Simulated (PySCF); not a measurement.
# What settings do to a single point of [Yb(mal)]2+

The sound run of [Yb(mal)]2+ (singlet in the valence; each metal's 4f electrons, 13 of them, lie in its core potential, out of spins and levels) uses PySCF 2.14.0, RKS TPSS, Yb lcecp-1-SVP with ECP59, O def2-SVP, C def2-SVP, H def2-SVP; non-relativistic Hamiltonian with scalar-relativistic core potentials where named; density fitting; no spin-orbit coupling, grid (50, 194), threshold 1e-8 Eh and 55 cycles, at the relaxed geometry:

```xyz
9

Yb    0.0000    0.0000   -0.4690
O     1.3038    0.0000    1.0614
O    -1.3038    0.0000    1.0614
C     1.2265    0.0000    2.3803
C    -1.2265    0.0000    2.3803
C     0.0000    0.0000    3.0566
H     2.1919    0.0000    2.9113
H    -2.1919    0.0000    2.9113
H     0.0000    0.0000    4.1520
```

There Yb1 has a Mulliken charge of 1.75 e and the dipole about the centre of mass is 0.98 D. Each run below changes one thing and starts from free metal ions and neutral atoms unless it says otherwise; with 55 cycles, smearing, a level shift and second-order steps follow where DIIS fails, and their cycles count. Energy shifts count from the sound run. On f atoms grids over 110 angular points are at least (60, 302).

```json
{"change": "all coordinates × 0.94", "outcome": "converged", "cycles": "11", "energy shift (eV)": "1.48", "largest force component (eV/Å)": "5.68", "charge on Yb1 (e)": "1.65", "dipole about the centre of mass (D)": "1.05"}
{"change": "grid (30, 86)", "outcome": "converged", "cycles": "11", "energy shift (eV)": "0.10", "largest force component (eV/Å)": "0.35", "charge on Yb1 (e)": "1.75", "dipole about the centre of mass (D)": "0.99"}
{"change": "start from a density of up to 30 smeared cycles (not counted)", "outcome": "converged", "cycles": "8", "energy shift (eV)": "0.0000", "largest force component (eV/Å)": "0.00", "charge on Yb1 (e)": "1.75", "dipole about the centre of mass (D)": "0.98"}
{"change": "cycle limit 8", "outcome": "not converged", "cycles": "8", "energy shift (eV)": "–", "largest force component (eV/Å)": "–", "charge on Yb1 (e)": "–", "dipole about the centre of mass (D)": "–"}
```

(1) How does the run with this change end: spin (2S) set to 1, limit 64 cycles?

Forces carry noise of the integration grid, about 0.01 to 0.03 eV/Å.

No frequency check is given that shows the relaxed geometry to be a minimum. An lcecp potential fixes the number of 4f electrons, so in runs with it no electron can move into or out of that shell.

Results:

(1) outcome refused.

Timing: 6 of the runs behind this (PySCF; inputs of 9 atoms; 1 unconverged or failed) lasted 5 to 62 s of wall time each (median 9.4 s), on 2 threads of Arm Neoverse V1. The hosts were shared with other jobs, which can slow a run.
